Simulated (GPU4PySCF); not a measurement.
C12H12Cr, neutral, multiplicity 1.

```xyz
25

Cr     0.0000     0.0000     0.0000
C     -0.7073     1.2251     1.6044
C     -1.4146     0.0000     1.6044
C     -0.7073    -1.2251     1.6044
C      0.7073    -1.2251     1.6044
C      1.4146     0.0000     1.6044
C      0.7073     1.2251     1.6044
H     -1.2490     2.1634     1.5521
H     -2.4981     0.0000     1.5521
H     -1.2490    -2.1634     1.5521
H      1.2490    -2.1634     1.5521
H      2.4981     0.0000     1.5521
H      1.2490     2.1634     1.5521
C      0.7073    -1.2251    -1.6044
C     -0.7073    -1.2251    -1.6044
C     -1.4146     0.0000    -1.6044
C     -0.7073     1.2251    -1.6044
C      0.7073     1.2251    -1.6044
C      1.4146     0.0000    -1.6044
H      1.2490    -2.1634    -1.5521
H     -1.2490    -2.1634    -1.5521
H     -2.4981     0.0000    -1.5521
H     -1.2490     2.1634    -1.5521
H      1.2490     2.1634    -1.5521
H      2.4981     0.0000    -1.5521
```
Charge 0, spin multiplicity 1.

The structure is a stationary point at r2SCAN-D4/def2-TZVP. The spin state was assumed, not searched. The isomer is the one that the SMILES or the coordinates give; other isomers of the formula were not compared.

These are PBE0/pcSseg-1 (GPU4PySCF) values and carry that method's errors. Non-relativistic, no solvent.

### Question
Give the absolute GIAO shielding of each atom: isotropic value and principal components (ppm). (Estimate from the structure and the level; the computed values follow.)

### Answer

```
atom   σ(iso)      σ11      σ22     σ33    span
----  -------  -------  -------  ------  ------
Cr1   -3400.4  -5645.6  -5645.6  1090.0  6735.6
C2      106.9     22.6    111.8   186.3   163.7
C3      106.9     22.6    111.8   186.3   163.7
C4      106.9     22.6    111.8   186.3   163.7
C5      106.9     22.6    111.8   186.3   163.7
C6      106.9     22.6    111.8   186.3   163.7
C7      106.9     22.6    111.8   186.3   163.7
H8       27.4     22.8     27.2    32.3     9.5
H9       27.4     22.8     27.2    32.3     9.5
H10      27.4     22.8     27.2    32.3     9.5
H11      27.4     22.8     27.2    32.3     9.5
H12      27.4     22.8     27.2    32.3     9.5
H13      27.4     22.8     27.2    32.3     9.5
C14     106.9     22.6    111.8   186.3   163.7
C15     106.9     22.6    111.8   186.3   163.7
C16     106.9     22.6    111.8   186.3   163.7
C17     106.9     22.6    111.8   186.3   163.7
C18     106.9     22.6    111.8   186.3   163.7
C19     106.9     22.6    111.8   186.3   163.7
H20      27.4     22.8     27.2    32.3     9.5
H21      27.4     22.8     27.2    32.3     9.5
H22      27.4     22.8     27.2    32.3     9.5
H23      27.4     22.8     27.2    32.3     9.5
H24      27.4     22.8     27.2    32.3     9.5
H25      27.4     22.8     27.2    32.3     9.5
```
